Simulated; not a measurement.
Dispersion coefficients C6 (hartree bohr^6) between ground-configuration atoms and ions, from the Casimir-Polder integral (3/pi) of alpha_A(iw) alpha_B(iw). Method: scalar-relativistic Kohn-Sham, exchange-only LDA, spin-polarised, spherical densities, finite nucleus; open shells are filled with parallel spins first (spin-orbit coupling, left out, can overturn this in heavy ions); Fermi nuclear charge, rms radius of each element as measured or else 0.836 A^(1/3) + 0.57 fm; computed with a radial shooting solver on a logarithmic mesh with Libxc functionals. Response by self-consistent Sternheimer equations with the Hartree and adiabatic exchange-only LDA kernel, the relativistic mass of each level held fixed and spin-orbit coupling left out. For heavy and open-shell atoms this level of theory can miss by tens of per cent.

C6,Sc,Rf2+,Ne3+,Cr,Tb3+,Es,Tc+
Sc,1596,,,,,,
Rf2+,541.1,243.4,,,,,
Ne3+,17.83,10.59,0.6231,,,,
Cr,972.4,350.7,12.39,599.9,,,
Tb3+,140.3,79.34,4.367,96.34,31.30,,
Es,1697,609.2,21.71,1046,168.0,1825,
Tc+,588.8,247.1,10.03,375.6,76.34,652.7,255.2

Static polarisabilities (bohr^3): Sc ([Ar] 3d1 4s2) 127.0, Rf2+ ([Rn] 5f14 7s2) 28.02, Ne3+ ([He] 2s2 2p3) 0.7003, Cr ([Ar] 3d5 4s1) 71.47, Tb3+ ([Xe] 4f8) 5.722, Es ([Rn] 5f11 7s2) 126.4, Tc+ ([Kr] 4d5 5s1) 33.89. The combination rule 2 Ca Cb / ((alpha_b/alpha_a) Ca + (alpha_a/alpha_b) Cb) gives 75.07 for Tb3+-Rf2+, against 79.34 from the integral.

Timing: 7 timed runs behind this needed 0.39 to 4.6 s of wall time each (median 2 s), on one thread (processor not recorded).
